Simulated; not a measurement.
Reactions of C₂H₅NO (`N=CCO`).

Calculated with an electronic-structure code (gas phase, PBE0-D4/def2-TZVP geometries, no zero-point term in ΔE). CBS: MP2 limit from def2 TZ/QZ plus the TZ coupled-cluster correction, frozen cores. This one scheme is used for every species. Triplets are unrestricted, without spin–orbit coupling. For Se outer-core shells are correlated without core-valence functions, which leaves a few kJ/mol of doubt a bond. Scalar relativity is left out up to krypton. One conformer a species, not always the lowest.

(1) Order these by ΔE at CCSD(T)/CBS, lowest first. (Estimate.)
A. `N=CCO` → `[CH2]` (triplet) + `N=CO`
B. `N=CCO` + NH₃ → `N=CCN` + H₂O
C. `N=CCO` → `CC(N)=O`
D. `N=CCO` → `C/C=N/O`
E. `N=CCO` + `CC[SeH]` → `CC[Se]C=N` + CH₃OH
F. `N=CCO` → `C=C(N)O`
G. `N=CCO` + `NBO` → `OBNCO` + `C=N`

Largest T1 diagnostic: 0.014, for `CC(N)=O`.

Results:

(1) C (-118.1 kJ/mol), F (-21.0 kJ/mol), B (-6.9 kJ/mol), E (+15.4 kJ/mol), G (+47.5 kJ/mol), D (+97.9 kJ/mol), A (+385.0 kJ/mol).

Wall-clock times of runs on species here: PBE0-D4/def2-TZVP vibrational analysis (13 runs), 0.8 s to 2.6 min each. They ran on 2 to 4 threads of various AMD EPYC, Arm Neoverse and Intel Xeon processors (where recorded). Some shared hosts; development build.
